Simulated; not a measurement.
Q: Th2+, configuration [Rn] 5f1 6d1. Calculated with a radial shooting solver on a logarithmic mesh with Libxc functionals: Dirac Kohn-Sham, SOGGA, spin-unpolarised, spherical densities, point nucleus; open shells fill j = l - 1/2 first. Some entries of the table are withheld. Estimate them.

| orbital | occ. | eigenvalue (eV) | <1/r> (bohr^-1) |
|---|---|---|---|
| 1s1/2 | 2 | -109789.5 | 118.3 |
| 2s1/2 | 2 | -20342.36 | 29.75 |
| 2p1/2 | 2 | -19598.83 | (1) |
| 2p3/2 | 4 | -16165.64 | (2) |
| 3s1/2 | 2 | -5102.587 | 10.84 |
| 3p1/2 | 2 | -4765.674 | 10.73 |
| 3p3/2 | 4 | -3979.345 | 8.774 |
| 3d3/2 | 4 | -3442.803 | 8.677 |
| 3d5/2 | 6 | -3281.495 | 8.274 |
| 4s1/2 | 2 | -1288.131 | 4.638 |
| 4p1/2 | 2 | -1137.605 | (3) |
| 4p3/2 | 4 | -934.8774 | (4) |
| 4d3/2 | 4 | -694.2287 | 3.667 |
| 4d5/2 | 6 | -656.7521 | 3.525 |
| 4f5/2 | 6 | -340.9778 | 3.248 |
| 4f7/2 | 8 | -331.4254 | 3.194 |
| 5s1/2 | 2 | -289.8101 | 2.037 |
| 5p1/2 | 2 | -232.5746 | 1.924 |
| 5p3/2 | 4 | -186.1397 | 1.675 |
| 5d3/2 | 4 | -102.7306 | 1.448 |
| 5d5/2 | 6 | -95.9441 | 1.395 |
| 6s1/2 | 2 | -55.4564 | 0.8533 |
| 6p1/2 | 2 | -39.3167 | 0.7526 |
| 6p3/2 | 4 | -31.7917 | 0.6542 |
| 7s1/2 | 0 | -14.0495 | 0.3456 |
| 6d3/2 | 1 | -13.8666 | 0.4505 |
| 5f5/2 | 1 | -13.6523 | 0.8204 |
| 6d5/2 | 0 | -13.2652 | 0.4334 |
| 5f7/2 | 0 | -13.0561 | 0.7981 |
| 7p1/2 | 0 | -10.4591 | 0.2905 |
| 7p3/2 | 0 | -9.3084 | 0.2618 |

A: 
(1) 2p1/2 <1/r> (bohr^-1): 29.64
(2) 2p3/2 <1/r> (bohr^-1): 22.21
(3) 4p1/2 <1/r> (bohr^-1): 4.525
(4) 4p3/2 <1/r> (bohr^-1): 3.849

Cost: the run behind this took 0.32 s (wall time) on one thread of Arm Neoverse N1. The host was shared with other jobs, which can slow a run.
